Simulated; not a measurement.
All values below come from PBE0-D3(BJ)/def2-TZVP. In this run the bonds changed from the drawn structure [SiH3][Si@@H]1C=[SiH]1. No frequencies were computed at this level; a stability line speaks of the orbitals, not of the geometry.

Input:
```yaml
crystal:
  periodic: [false, false, false]
  atoms:
    - { symbol: Si, position_ang: [-1.766274, -0.324365, 0.161038] }
    - { symbol: Si, position_ang: [0.233418, 0.769286, 0.803985] }
    - { symbol: C, position_ang: [1.333354, 1.016801, -0.47742] }
    - { symbol: Si, position_ang: [1.617338, -0.452986, -1.297082] }
    - { symbol: H, position_ang: [-2.767065, -0.195853, 1.254103] }
    - { symbol: H, position_ang: [-2.304636, 0.3189, -1.067979] }
    - { symbol: H, position_ang: [-1.507939, -1.764044, -0.110796] }
    - { symbol: H, position_ang: [0.855639, 0.036403, 1.938965] }
    - { symbol: H, position_ang: [1.821154, 1.95362, -0.702001] }
    - { symbol: H, position_ang: [2.485011, -1.357762, -0.502814] }
basis:
  gaussian: { orbitals: def2-tzvp }
hamiltonian:
  xc: pbe0
  dispersion: d3bj
relax:
  max_steps: 150
```

Output:

```
[...]
these checks for a lower state are left out or cut short: starts, cluster_reference, orbital_swaps, neighbouring_geometries, increment
1248 factors; their error is unknown
mean field evaluation 192: about -24755.2317 eV, gradient 1.2e-5 eV
mean field -24755.23171967 eV, -909.7379859991 hartree, gradient 1.2e-5 eV, S^2 0.000000; 0 other end points of the search recorded, 0 dependent functions left out
reference -24755.23175551 eV, -909.7379873163 hartree; 27, 27 occupied and 151, 151 virtual orbitals, 1248 factors
relax step  25: F+E_penalty+E_count = -24755.48625072 eV  Δ(F+E_penalty+E_count) = -4.060e-3 eV  max|allowed force component| = 7.944e-2 eV/Å  Δτ_max = 0.0141 Å  (32 SCF iters, accepted)
these checks for a lower state are left out or cut short: starts, cluster_reference, orbital_swaps, neighbouring_geometries, increment
1248 factors; their error is unknown
mean field -24755.23638802 eV, -909.7381575578 hartree, gradient 1.7e-5 eV, S^2 0.000000; 0 other end points of the search recorded, 0 dependent functions left out
reference -24755.23642389 eV, -909.7381588760 hartree; 27, 27 occupied and 151, 151 virtual orbitals, 1248 factors
relax step  26: F+E_penalty+E_count = -24755.49130233 eV  Δ(F+E_penalty+E_count) = -5.052e-3 eV  max|allowed force component| = 1.825e-2 eV/Å  Δτ_max = 0.0979 Å  (30 SCF iters, accepted)
these checks for a lower state are left out or cut short: starts, cluster_reference, orbital_swaps, neighbouring_geometries, increment
1248 factors; their error is unknown
mean field -24755.23614178 eV, -909.7381485088 hartree, gradient 1.5e-5 eV, S^2 0.000000; 0 other end points of the search recorded, 0 dependent functions left out
reference -24755.23617759 eV, -909.7381498246 hartree; 27, 27 occupied and 151, 151 virtual orbitals, 1248 factors
relax step  27: F+E_penalty+E_count = -24755.49119165 eV  Δ(F+E_penalty+E_count) = +1.107e-4 eV  max|allowed force component| = 2.936e-1 eV/Å  Δτ_max = 0.1955 Å  (30 SCF iters, rejected (line search))
these checks for a lower state are left out or cut short: starts, cluster_reference, orbital_swaps, neighbouring_geometries, increment
1248 factors; their error is unknown
mean field -24755.23695645 eV, -909.7381784474 hartree, gradient 1.5e-5 eV, S^2 0.000000; 0 other end points of the search recorded, 0 dependent functions left out
reference -24755.23699236 eV, -909.7381797670 hartree; 27, 27 occupied and 151, 151 virtual orbitals, 1248 factors
relax step  28: F+E_penalty+E_count = -24755.49081451 eV  Δ(F+E_penalty+E_count) = +4.878e-4 eV  max|allowed force component| = 1.242e-1 eV/Å  Δτ_max = 0.0976 Å  (30 SCF iters, rejected (line search))
these checks for a lower state are left out or cut short: starts, cluster_reference, orbital_swaps, neighbouring_geometries, increment
1248 factors; their error is unknown
mean field -24755.23853050 eV, -909.7382362924 hartree, gradient 1.2e-5 eV, S^2 0.000000; 0 other end points of the search recorded, 0 dependent functions left out
reference -24755.23856640 eV, -909.7382376119 hartree; 27, 27 occupied and 151, 151 virtual orbitals, 1248 factors
relax step  29: F+E_penalty+E_count = -24755.49319105 eV  Δ(F+E_penalty+E_count) = -1.889e-3 eV  max|allowed force component| = 1.819e-2 eV/Å  Δτ_max = 0.0475 Å  (31 SCF iters, accepted)
these checks for a lower state are left out or cut short: starts, cluster_reference, orbital_swaps, neighbouring_geometries, increment
1248 factors; their error is unknown
mean field evaluation 224: about -24755.2414 eV, gradient 9.4e-5 eV
mean field -24755.24144713 eV, -909.7383434766 hartree, gradient 1.6e-5 eV, S^2 0.000000; 0 other end points of the search recorded, 0 dependent functions left out
reference -24755.24148295 eV, -909.7383447931 hartree; 27, 27 occupied and 151, 151 virtual orbitals, 1248 factors
relax step  30: F+E_penalty+E_count = -24755.49596324 eV  Δ(F+E_penalty+E_count) = -2.772e-3 eV  max|allowed force component| = 5.416e-2 eV/Å  Δτ_max = 0.0975 Å  (31 SCF iters, accepted)
these checks for a lower state are left out or cut short: starts, cluster_reference, orbital_swaps, neighbouring_geometries, increment
1248 factors; their error is unknown
mean field -24755.23987134 eV, -909.7382855676 hartree, gradient 2.3e-5 eV, S^2 0.000000; 0 other end points of the search recorded, 0 dependent functions left out
reference -24755.23990723 eV, -909.7382868865 hartree; 27, 27 occupied and 151, 151 virtual orbitals, 1248 factors
relax step  31: F+E_penalty+E_count = -24755.49470773 eV  Δ(F+E_penalty+E_count) = +1.256e-3 eV  max|allowed force component| = 2.442e-1 eV/Å  Δτ_max = 0.1462 Å  (30 SCF iters, rejected (line search))
these checks for a lower state are left out or cut short: starts, cluster_reference, orbital_swaps, neighbouring_geometries, increment
1248 factors; their error is unknown
mean field -24755.22860374 eV, -909.7378714907 hartree, gradient 1.3e-5 eV, S^2 0.000000; 0 other end points of the search recorded, 0 dependent functions left out
reference -24755.22863956 eV, -909.7378728072 hartree; 27, 27 occupied and 151, 151 virtual orbitals, 1248 factors
relax step  32: F+E_penalty+E_count = -24755.48468679 eV  Δ(F+E_penalty+E_count) = +1.128e-2 eV  max|allowed force component| = 1.694e-1 eV/Å  Δτ_max = 0.0729 Å  (30 SCF iters, rejected (line search))
these checks for a lower state are left out or cut short: starts, cluster_reference, orbital_swaps, neighbouring_geometries, increment
1248 factors; their error is unknown
mean field -24755.24298395 eV, -909.7383999539 hartree, gradient 1.2e-5 eV, S^2 0.000000; 0 other end points of the search recorded, 0 dependent functions left out
reference -24755.24301974 eV, -909.7384012692 hartree; 27, 27 occupied and 151, 151 virtual orbitals, 1248 factors
relax step  33: F+E_penalty+E_count = -24755.49780291 eV  Δ(F+E_penalty+E_count) = -1.840e-3 eV  max|allowed force component| = 3.132e-2 eV/Å  Δτ_max = 0.0348 Å  (31 SCF iters, accepted)
these checks for a lower state are left out or cut short: starts, cluster_reference, orbital_swaps, neighbouring_geometries, increment
1248 factors; their error is unknown
mean field -24755.24455985 eV, -909.7384578672 hartree, gradient 1.4e-5 eV, S^2 0.000000; 0 other end points of the search recorded, 0 dependent functions left out
reference -24755.24459566 eV, -909.7384591832 hartree; 27, 27 occupied and 151, 151 virtual orbitals, 1248 factors
relax step  34: F+E_penalty+E_count = -24755.49961316 eV  Δ(F+E_penalty+E_count) = -1.810e-3 eV  max|allowed force component| = 6.934e-2 eV/Å  Δτ_max = 0.0744 Å  (30 SCF iters, accepted)
these checks for a lower state are left out or cut short: starts, cluster_reference, orbital_swaps, neighbouring_geometries, increment
1248 factors; their error is unknown
mean field evaluation 256: about -24755.1190 eV, gradient 3.0e0 eV
mean field -24755.24522543 eV, -909.7384823268 hartree, gradient 1.4e-5 eV, S^2 0.000000; 0 other end points of the search recorded, 0 dependent functions left out
reference -24755.24526138 eV, -909.7384836476 hartree; 27, 27 occupied and 151, 151 virtual orbitals, 1248 factors
relax step  35: F+E_penalty+E_count = -24755.50046008 eV  Δ(F+E_penalty+E_count) = -8.469e-4 eV  max|allowed force component| = 1.240e-1 eV/Å  Δτ_max = 0.0794 Å  (30 SCF iters, accepted)
these checks for a lower state are left out or cut short: starts, cluster_reference, orbital_swaps, neighbouring_geometries, increment
1248 factors; their error is unknown
mean field -24755.24626868 eV, -909.7385206653 hartree, gradient 1.2e-5 eV, S^2 0.000000; 0 other end points of the search recorded, 0 dependent functions left out
reference -24755.24630462 eV, -909.7385219863 hartree; 27, 27 occupied and 151, 151 virtual orbitals, 1248 factors
relax step  36: F+E_penalty+E_count = -24755.50143171 eV  Δ(F+E_penalty+E_count) = -9.716e-4 eV  max|allowed force component| = 8.879e-2 eV/Å  Δτ_max = 0.0129 Å  (32 SCF iters, accepted)
these checks for a lower state are left out or cut short: starts, cluster_reference, orbital_swaps, neighbouring_geometries, increment
1248 factors; their error is unknown
mean field -24755.24693482 eV, -909.7385451455 hartree, gradient 1.2e-5 eV, S^2 0.000000; 0 other end points of the search recorded, 0 dependent functions left out
reference -24755.24697081 eV, -909.7385464683 hartree; 27, 27 occupied and 151, 151 virtual orbitals, 1248 factors
relax step  37: F+E_penalty+E_count = -24755.50219306 eV  Δ(F+E_penalty+E_count) = -7.614e-4 eV  max|allowed force component| = 6.763e-2 eV/Å  Δτ_max = 0.0328 Å  (31 SCF iters, accepted)
these checks for a lower state are left out or cut short: starts, cluster_reference, orbital_swaps, neighbouring_geometries, increment
1248 factors; their error is unknown
mean field -24755.24765029 eV, -909.7385714385 hartree, gradient 1.2e-5 eV, S^2 0.000000; 0 other end points of the search recorded, 0 dependent functions left out
reference -24755.24768631 eV, -909.7385727625 hartree; 27, 27 occupied and 151, 151 virtual orbitals, 1248 factors
relax step  38: F+E_penalty+E_count = -24755.50286797 eV  Δ(F+E_penalty+E_count) = -6.749e-4 eV  max|allowed force component| = 3.159e-2 eV/Å  Δτ_max = 0.0334 Å  (31 SCF iters, accepted)
these checks for a lower state are left out or cut short: starts, cluster_reference, orbital_swaps, neighbouring_geometries, increment
1248 factors; their error is unknown
mean field evaluation 288: about -24755.2475 eV, gradient 1.4e-3 eV
mean field -24755.24749550 eV, -909.7385657503 hartree, gradient 1.3e-5 eV, S^2 0.000000; 0 other end points of the search recorded, 0 dependent functions left out
reference -24755.24753146 eV, -909.7385670717 hartree; 27, 27 occupied and 151, 151 virtual orbitals, 1248 factors
relax step  39: F+E_penalty+E_count = -24755.50286431 eV  Δ(F+E_penalty+E_count) = +3.659e-6 eV  max|allowed force component| = 4.030e-2 eV/Å  Δτ_max = 0.0754 Å  (31 SCF iters, rejected (line search))
these checks for a lower state are left out or cut short: starts, cluster_reference, orbital_swaps, neighbouring_geometries, increment
1248 factors; their error is unknown
mean field -24755.24790472 eV, -909.7385807888 hartree, gradient 1.2e-5 eV, S^2 0.000000; 0 other end points of the search recorded, 0 dependent functions left out
reference -24755.24794074 eV, -909.7385821125 hartree; 27, 27 occupied and 151, 151 virtual orbitals, 1248 factors
relax step  40: F+E_penalty+E_count = -24755.50319228 eV  Δ(F+E_penalty+E_count) = -3.243e-4 eV  max|allowed force component| = 1.677e-2 eV/Å  Δτ_max = 0.0359 Å  (31 SCF iters, accepted)
these checks for a lower state are left out or cut short: starts, cluster_reference, orbital_swaps, neighbouring_geometries, increment
1248 factors; their error is unknown
mean field -24755.24778172 eV, -909.7385762685 hartree, gradient 1.2e-5 eV, S^2 0.000000; 0 other end points of the search recorded, 0 dependent functions left out
reference -24755.24781764 eV, -909.7385775885 hartree; 27, 27 occupied and 151, 151 virtual orbitals, 1248 factors
relax step  41: F+E_penalty+E_count = -24755.50321901 eV  Δ(F+E_penalty+E_count) = -2.673e-5 eV  max|allowed force component| = 2.137e-2 eV/Å  Δτ_max = 0.0547 Å  (30 SCF iters, accepted)
these checks for a lower state are left out or cut short: starts, cluster_reference, orbital_swaps, neighbouring_geometries, increment
1248 factors; their error is unknown
mean field -24755.24794527 eV, -909.7385822788 hartree, gradient 1.2e-5 eV, S^2 0.000000; 0 other end points of the search recorded, 0 dependent functions left out
reference -24755.24798119 eV, -909.7385835989 hartree; 27, 27 occupied and 151, 151 virtual orbitals, 1248 factors
relax step  42: F+E_penalty+E_count = -24755.50336821 eV  Δ(F+E_penalty+E_count) = -1.492e-4 eV  max|allowed force component| = 1.049e-2 eV/Å  Δτ_max = 0.0084 Å  (33 SCF iters, accepted)
these checks for a lower state are left out or cut short: starts, cluster_reference, orbital_swaps, neighbouring_geometries, increment
1248 factors; their error is unknown
mean field -24755.24795217 eV, -909.7385825327 hartree, gradient 2.6e-5 eV, S^2 0.000000; 0 other end points of the search recorded, 0 dependent functions left out
reference -24755.24798810 eV, -909.7385838531 hartree; 27, 27 occupied and 151, 151 virtual orbitals, 1248 factors
relax step  43: F+E_penalty+E_count = -24755.50339362 eV  Δ(F+E_penalty+E_count) = -2.541e-5 eV  max|allowed force component| = 7.414e-3 eV/Å  Δτ_max = 0.0036 Å  (24 SCF iters, accepted)
1248 factors; their error is unknown
mean field evaluation 320: about -24745.1635 eV, gradient 6.3e1 eV
mean field -24755.24795217 eV, -909.7385825327 hartree, gradient 2.6e-5 eV, S^2 0.000000; 1 other end points of the search recorded, 0 dependent functions left out
reference -24755.24798810 eV, -909.7385838531 hartree; 27, 27 occupied and 151, 151 virtual orbitals, 1248 factors
Total energy: -24755.50342955 eV, -909.7479711532 hartree
Atom 0 at    -1.663513    -0.469973     0.146544 Å, force    -0.003593     0.002401    -0.000453 eV/Å
Atom 1 at     0.621425    -0.069206     0.458817 Å, force     0.000861    -0.007414    -0.001481 eV/Å
Atom 2 at     1.443686     1.275904    -0.410128 Å, force     0.003492     0.004757    -0.004992 eV/Å
Atom 3 at     2.265592     0.163326    -1.455136 Å, force    -0.000349     0.003973     0.000266 eV/Å
Atom 4 at    -2.459944     0.596836     0.813285 Å, force     0.003856    -0.005591    -0.003962 eV/Å
Atom 5 at    -1.957737    -0.454729    -1.310879 Å, force     0.000035    -0.000605     0.006399 eV/Å
Atom 6 at    -2.063565    -1.784940     0.718644 Å, force     0.001914     0.005741    -0.002591 eV/Å
Atom 7 at     1.079123    -0.466964     1.821957 Å, force    -0.000281     0.001008    -0.001734 eV/Å
Atom 8 at     1.409786     2.347701    -0.290862 Å, force    -0.001848    -0.005303     0.002306 eV/Å
Atom 9 at     1.325146    -1.137956    -0.492245 Å, force    -0.004087     0.001034     0.006242 eV/Å
Dipole moment:    -0.067172     0.013717     0.064180 e Å
```

Cost: around 5 core-minutes (rough).
